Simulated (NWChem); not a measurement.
System: C₂H₅Cu; SMILES of its parts C=C.[CuH]

The following NWChem deck was run.

```
start job
memory heap 200 mb stack 900 mb global 1100 mb
geometry units angstroms noautosym nocenter noautoz
  Cu    -0.224557     0.627177     0.000000
  H     -0.389060     2.150217     0.000000
  C     -0.687572    -1.419164     0.000000
  C      0.666184    -1.272606     0.000000
  H     -1.247457    -1.558588     0.930863
  H     -1.247457    -1.558588    -0.930863
  H      1.242715    -1.288856    -0.930928
  H      1.242715    -1.288856     0.930928
end
basis spherical
  * library pcsseg-1
end
dft
  xc bhlyp
  iterations 150
end
property
  shielding 4 1 2 3 5
  efieldgrad
end
task dft property
```

NWChem printed, in part:

```
             Northwest Computational Chemistry Package (NWChem) 7.3.0
             --------------------------------------------------------

                             Geometry "geometry" -> ""
                             -------------------------

 Output coordinates in angstroms (scale by  1.889725989 to convert to a.u.)

  No.       Tag          Charge          X              Y              Z
 ---- ---------------- ---------- -------------- -------------- --------------
    1 Cu                  29.0000    -0.22455700     0.62717700     0.00000000
    2 H                    1.0000    -0.38906000     2.15021700     0.00000000
    3 C                    6.0000    -0.68757200    -1.41916400     0.00000000
    4 C                    6.0000     0.66618400    -1.27260600     0.00000000
    5 H                    1.0000    -1.24745700    -1.55858800     0.93086300
    6 H                    1.0000    -1.24745700    -1.55858800    -0.93086300
    7 H                    1.0000     1.24271500    -1.28885600    -0.93092800
    8 H                    1.0000     1.24271500    -1.28885600     0.93092800

 Effective nuclear repulsion energy (a.u.)     156.6644287465

                              NWChem Property Module
                              ----------------------

  itol2e modified to match energy
  convergence criterion.

                                 NWChem DFT Module
                                 -----------------

 Summary of "ao basis" -> "ao basis" (spherical)
 ------------------------------------------------------------------------------
       Tag                 Description            Shells   Functions and Types
 ---------------- ------------------------------  ------  ---------------------
 Cu                         pcsseg-1                15       45   5s6p3d1f
 H                          pcsseg-1                 3        5   2s1p
 C                          pcsseg-1                 7       17   3s3p1d

  itol2e modified to match energy
  convergence criterion.

            General Information
            -------------------
          SCF calculation type: DFT
          Wavefunction type:  closed shell.
          No. of atoms     :     8
          No. of electrons :    46
           Alpha electrons :    23
            Beta electrons :    23
          Charge           :     0
          Spin multiplicity:     1
          Use of symmetry is: off; symmetry adaption is: off
          Maximum number of iterations: 150
          AO basis - number of functions:   104
                     number of shells:    44
          Convergence on energy requested:  1.00D-07
          Convergence on density requested:  1.00D-05
          Convergence on gradient requested:  5.00D-04

              XC Information
              --------------
                        BHLYP Method XC Functional
                     Hartree-Fock (Exact) Exchange  0.500
                        Slater Exchange Functional  0.500 local
                    Becke 1988 Exchange Functional  0.500 non-local
              Lee-Yang-Parr Correlation Functional  1.000

             Grid Information
             ----------------
          Grid used for XC integration:  fine
          Radial quadrature: Mura-Knowles
          Angular quadrature: Lebedev.
          Tag              B.-S. Rad. Rad. Pts. Rad. Cut. Ang. Pts.
          ---              ---------- --------- --------- ---------
          Cu                  1.35      140          10.0       974
          H                   0.35       60          11.0       590
          C                   0.70       70          11.0       590
          Grid pruning is: on
          Number of quadrature shells:   580
          Spatial weights used:  Erf1

      Superposition of Atomic Density Guess
      -------------------------------------

 Sum of atomic energies:       -1716.52644910

      Non-variational initial energy
      ------------------------------

 Total energy =   -1717.789621
 1-e energy   =   -2697.471248
 2-e energy   =     823.017199
 HOMO         =      -0.359316
 LUMO         =      -0.067664

   convergence    iter        energy       DeltaE   RMS-Dens  Diis-err
 ---------------- ----- ----------------- --------- --------- ---------
 d= 0,ls=0.0,diis     1  -1719.2136445959 -1.88D+03  3.09D-02  2.61D+00
 d= 0,ls=0.0,diis     2  -1716.8762852505  2.34D+00  2.58D-02  5.26D+01
 d= 0,ls=0.0,diis     3  -1719.3871612285 -2.51D+00  7.99D-04  1.00D-01
 d= 0,ls=0.0,diis     4  -1719.3902796445 -3.12D-03  6.59D-04  1.28D-02
 d= 0,ls=0.0,diis     5  -1719.3911541733 -8.75D-04  1.15D-04  3.03D-04
  Resetting Diis
 d= 0,ls=0.0,diis     6  -1719.3911908430 -3.67D-05  3.84D-05  4.01D-05
 d= 0,ls=0.0,diis     7  -1719.3911953085 -4.47D-06  1.73D-05  1.86D-06
 d= 0,ls=0.0,diis     8  -1719.3911954270 -1.18D-07  6.41D-06  3.94D-06
 d= 0,ls=0.0,diis     9  -1719.3911955827 -1.56D-07  4.07D-06  6.08D-07
 d= 0,ls=0.0,diis    10  -1719.3911956163 -3.36D-08  2.46D-06  3.19D-08

         Total DFT energy =    -1719.391195616279
      One electron energy =    -2704.788782434452
           Coulomb energy =      908.487640015388
    Exchange-Corr. energy =      -79.754481943762
 Nuclear repulsion energy =      156.664428746547

 Numeric. integr. density =       45.999998577475

                       DFT Final Molecular Orbital Analysis
                       ------------------------------------

[...]

          -----------------------------------------
          Chemical Shielding Tensors (GIAO, in ppm)
          -----------------------------------------

                                NWChem CPHF Module
                                ------------------

  scftype          =     RHF
  nclosed          =       23
  nopen            =        0
  variables        =     1863
  # of vectors     =        3
  tolerance        = 0.10D-03
  level shift      = 0.00D+00
  max iterations   =       50
  max subspace     =       30

 SCF residual:    3.8586638182589429E-005

Iterative solution of linear equations
  No. of variables     1863
  No. of equations        3
  Maximum subspace       30
        Iterations       50
       Convergence  1.0D-04

   iter   nsub   residual    time
   ----  ------  --------  ---------
     1      3    1.14D+00      58.5
     2      6    1.22D-01      64.4
     3      9    1.60D-02      70.8
     4     12    3.52D-03      76.9
     5     15    5.16D-04      83.1
     6     18    9.41D-05      89.5

      Atom:    1  Cu
        Diamagnetic
   2401.3592     -1.0502     -0.0000
     -1.0502   2410.9558     -0.0000
     -0.0000     -0.0000   2391.8748

        Paramagnetic
  -1395.6791   -121.5433     -0.0000
   -121.5433   -284.8198     -0.0000
     -0.0000     -0.0000  -1505.2727

        Total Shielding Tensor
   1005.6801   -122.5935     -0.0000
   -122.5935   2126.1360     -0.0000
     -0.0000     -0.0000    886.6021

           isotropic =    1339.4727
          anisotropy =    1199.8798

          Principal Components and Axis System
                 1           2           3
             2139.3925    992.4235    886.6021

      1        -0.1075      0.9942      0.0000
      2         0.9942      0.1075      0.0000
      3        -0.0000     -0.0000      1.0000

      Atom:    2  H
        Diamagnetic
     21.6471     -2.3331     -0.0000
     -2.3331     42.9929     -0.0000
     -0.0000     -0.0000     20.5173

        Paramagnetic
      0.8862      0.2632      0.0000
      0.2632     -1.5264     -0.0000
      0.0000     -0.0000     -0.6104

        Total Shielding Tensor
     22.5332     -2.0700      0.0000
     -2.0700     41.4665     -0.0000
      0.0000     -0.0000     19.9069

           isotropic =      27.9689
          anisotropy =      20.5819

          Principal Components and Axis System
                 1           2           3
               41.6901     22.3096     19.9069

      1        -0.1074      0.9942     -0.0000
      2         0.9942      0.1074      0.0000
      3        -0.0000      0.0000      1.0000

      Atom:    3  C
        Diamagnetic
    260.9268      4.7261     -0.0000
      4.7261    252.8818     -0.0000
     -0.0000     -0.0000    250.0778

        Paramagnetic
   -192.9536    -21.3026      0.0000
    -21.3026    -78.6713      0.0000
      0.0000      0.0000   -303.3547

        Total Shielding Tensor
     67.9732    -16.5765      0.0000
    -16.5765    174.2105      0.0000
      0.0000      0.0000    -53.2770

           isotropic =      62.9689
          anisotropy =     170.6520

          Principal Components and Axis System
                 1           2           3
              176.7369     65.4468    -53.2770

      1        -0.1507      0.9886     -0.0000
      2         0.9886      0.1507     -0.0000
      3         0.0000      0.0000      1.0000

      Atom:    4  H
        Diamagnetic
     29.6595      3.6092     -8.1615
      3.6092     25.9886     -3.5342
     -8.1615     -3.5342     33.5246

        Paramagnetic
     -2.2374     -0.9632      6.5182
     -0.9632      1.3494      1.9739
      6.5182      1.9739    -10.6042

        Total Shielding Tensor
     27.4220      2.6460     -1.6433
      2.6460     27.3380     -1.5603
     -1.6433     -1.5603     22.9204

           isotropic =      25.8935
          anisotropy =       7.1908

          Principal Components and Axis System
                 1           2           3
               30.6873     24.7342     22.2589

      1         0.6855     -0.6969      0.2106
      2         0.6720      0.7170      0.1851
      3        -0.2800      0.0146      0.9599
```

Level: BHandHLYP/pcSseg-1, GIAO. All runs use the structure optimised with PBE0/def2-SVP. NWChem prints the field gradient with the sign opposite to the second derivative of the potential. The output numbers the shielded atoms by their place in the input's list. The printed shielding anisotropy is the first printed principal value minus the mean of the other two.
